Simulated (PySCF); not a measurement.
Job file and geometry (Å, from GFN2-xTB) of an NMR shielding run on SMILES CC[C@@H]1CCCCP1, C₇H₁₅P, GIAO PBE0/pcSseg-1 NMR shielding, non-relativistic, gas phase (PySCF); density fitting, a coarse starting grid and PySCF grid level 2 are the driver's defaults:

```
$ OMP_NUM_THREADS=1 python probes_run.py task.json out

{"job": {"kind": "nmr", "xc": "PBE0", "basis": "pcSseg-1"}, "charge": 0, "multiplicity": 1}
C      3.048644     0.135449     0.225373
C      1.920081    -0.880507     0.092505
C      0.591348    -0.269931    -0.366843
C     -0.018509     0.672864     0.668340
C     -1.305417     1.335826     0.183923
C     -2.423435     0.321934    -0.033341
C     -2.084751    -0.667016    -1.141653
P     -0.557000    -1.674124    -0.825079
H      3.986287    -0.374341     0.434307
H      3.164792     0.698266    -0.698410
H      2.858605     0.835576     1.035079
H      2.214478    -1.640934    -0.637028
H      1.769715    -1.388409     1.048866
H      0.768886     0.287253    -1.297631
H     -0.222462     0.117149     1.588540
H      0.705559     1.454814     0.908466
H     -1.110724     1.865705    -0.752188
H     -1.627161     2.073573     0.923333
H     -3.345894     0.847951    -0.295391
H     -2.604614    -0.221074     0.898522
H     -1.930322    -0.138970    -2.088317
H     -2.909230    -1.370209    -1.293302
H     -0.893629    -1.993860     0.501111
```

Question: What does the program print?

Answer: 
```
coarse grid: 18528 points
cycle   1  E = -616.5083408613  dE =  7.529e-01  |g| = 4.492e-01  |ddm| = 4.170e+00
cycle   2  E = -616.4898210506  dE =  1.852e-02  |g| = 5.330e-01  |ddm| = 9.278e-01
cycle   3  E = -616.5642398061  dE = -7.442e-02  |g| = 5.423e-02  |ddm| = 5.418e-01
cycle   4  E = -616.5648702898  dE = -6.305e-04  |g| = 2.400e-02  |ddm| = 9.515e-02
cycle   5  E = -616.5650044181  dE = -1.341e-04  |g| = 6.018e-03  |ddm| = 2.606e-02
cycle   6  E = -616.5650129202  dE = -8.502e-06  |g| = 1.277e-03  |ddm| = 6.700e-03
final grid: 170968 points
cycle   7  E = -616.6171484598  dE = -8.822e-05  |g| = 1.065e-02  |ddm| = 5.540e-02
cycle   8  E = -616.6171326639  dE =  1.580e-05  |g| = 1.321e-02  |ddm| = 2.118e-02
cycle   9  E = -616.6171777086  dE = -4.504e-05  |g| = 9.588e-04  |ddm| = 1.281e-02
cycle  10  E = -616.6171779188  dE = -2.102e-07  |g| = 3.318e-04  |ddm| = 1.456e-03
cycle  11  E = -616.6171779445  dE = -2.574e-08  |g| = 7.038e-05  |ddm| = 3.306e-04
cycle  12  E = -616.6171779457  dE = -1.200e-09  |g| = 1.421e-05  |ddm| = 9.332e-05
cycle  13  E = -616.6171779458  dE = -4.320e-11  |g| = 5.083e-06  |ddm| = 2.013e-05
converged SCF energy = -616.6171779458

GIAO shielding tensors (ppm)
atom      isotropic    diamagn.    paramagn.     s11        s22        s33       span
  0 C      171.955     245.465     -73.510    154.042    174.400    187.422     33.381
  1 C      154.169     246.824     -92.655    139.990    148.747    173.770     33.780
  2 C      147.592     252.931    -105.340    134.668    143.374    164.732     30.065
  3 C      147.796     248.907    -101.112    129.965    151.147    162.275     32.310
  4 C      154.714     247.280     -92.566    149.982    156.216    157.946      7.964
  5 C      152.133     247.334     -95.201    141.436    152.482    162.481     21.045
  6 C      161.775     252.560     -90.785    149.965    165.367    169.992     20.027
  7 P      378.414     966.558    -588.144    355.718    373.502    406.021     50.303
  8 H       30.504      26.912       3.592     25.612     27.577     38.324     12.712
  9 H       31.048      29.509       1.539     26.623     29.303     37.219     10.595
 10 H       30.317      29.986       0.330     25.144     30.101     35.704     10.560
 11 H       29.994      30.857      -0.863     23.948     30.676     35.357     11.410
 12 H       30.685      31.679      -0.994     26.004     30.994     35.058      9.055
 13 H       30.769      34.809      -4.041     27.316     30.558     34.431      7.115
 14 H       30.824      33.372      -2.549     27.532     29.942     34.997      7.465
 15 H       29.289      33.382      -4.093     23.090     30.279     34.499     11.409
 16 H       30.465      31.993      -1.527     26.872     28.757     35.766      8.894
 17 H       29.737      30.450      -0.713     24.324     28.037     36.850     12.526
 18 H       29.508      28.904       0.604     24.376     27.469     36.680     12.304
 19 H       30.375      30.832      -0.457     27.424     28.001     35.700      8.277
 20 H       30.286      31.308      -1.022     26.768     28.112     35.978      9.210
 21 H       29.992      29.568       0.424     24.375     27.846     37.754     13.379
 22 H       28.882      31.487      -2.605     26.201     27.908     32.537      6.336
```

Size and cost of the density-fitted run: 218 basis functions, 54 s wall time on 1 thread of an Arm Neoverse V2, shared host; peak memory 1 GiB.
